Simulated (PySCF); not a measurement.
# Atomic charges by several schemes

trans-RuH2(CO)4, C₄H₂O₄Ru (singlet state).
Cartesian coordinates in Å at the PBE0-D3(BJ)/def2-SVP level; atoms count from 1:
```xyz
11
C4H2O4Ru angstrom
Ru     0.009   -0.007    0.003
H      0.029   -0.005    1.669
H     -0.012   -0.008   -1.664
C      1.943   -0.020   -0.036
O      3.080   -0.029   -0.064
C     -1.926    0.004    0.009
O     -3.064    0.008    0.007
C      0.021    1.928    0.016
O      0.030    3.065    0.028
C     -0.002   -1.942    0.022
O     -0.008   -3.079    0.039
```

Density: PBE0/pcSseg-1 (def2-TZVP on Ru) (PySCF); schemes: Mulliken and ESP-fitted. Isolated species at its PBE0-D3(BJ)/def2-SVP geometry, gas phase. Atoms past krypton carry effective core potentials; spin–orbit coupling is left out.

Question: What partial charge does each atom carry?

Answer: In e; atoms taken as equivalent share a row and are averaged (×n: the atom named and its like, n in all):

| atom | environment | Mulliken | ESP-fitted |
| --- | --- | --- | --- |
| Ru1 | ruthenium bonded to 4 C and 2 H | -0.716 | -1.873 |
| H2/H3 | hydrogen on Ru1 | +0.025 | +0.035 |
| C4/C6/C8/C10 | carbon bonded to O and Ru | +0.362 | +0.719 |
| O5/O7/O9/O11 | oxygen bonded to C | -0.195 | -0.269 |

Mean size of the charges over all atoms: ESP-fitted 0.536 e, Mulliken 0.272 e. Each set sums to the total charge, 0, to within 0.001 e. The ESP scheme is a least-squares fit of atom-centred charges to the potential on four shells outside the van der Waals surface, with the total charge fixed. The Mulliken scheme gives each basis function's population to the atom it is centred on and halves the overlap population of two atoms between them.

Lowest charge. All schemes agree: Mulliken Ru1 (-0.716); ESP-fitted Ru1 (-1.873).

Highest charge. All schemes agree: Mulliken C4/C6/C8/C10 (+0.362); ESP-fitted C4/C6/C8/C10 (+0.719).

Question: Sum the charges by element, for elements with more than one atom.

Answer: 
```json
{"element": "H", "atoms": "2", "Mulliken": "+0.051", "ESP-fitted": "+0.070"}
{"element": "C", "atoms": "4", "Mulliken": "+1.447", "ESP-fitted": "+2.878"}
{"element": "O", "atoms": "4", "Mulliken": "-0.781", "ESP-fitted": "-1.075"}
```

Question: How many electrons does the ESP-fitted scheme count on O11?

Answer: Its own charge is -0.269 e, so Z − q = 8.269.

Run time: the PBE0/pcSseg-1 Ru:def2-TZVP NMR shielding run behind this (11 atoms in its input) took 90 s of wall time on one thread of Intel Xeon at 2.5 GHz, with a peak memory of 1.1 GiB. The host was shared with other jobs, which can slow a run.
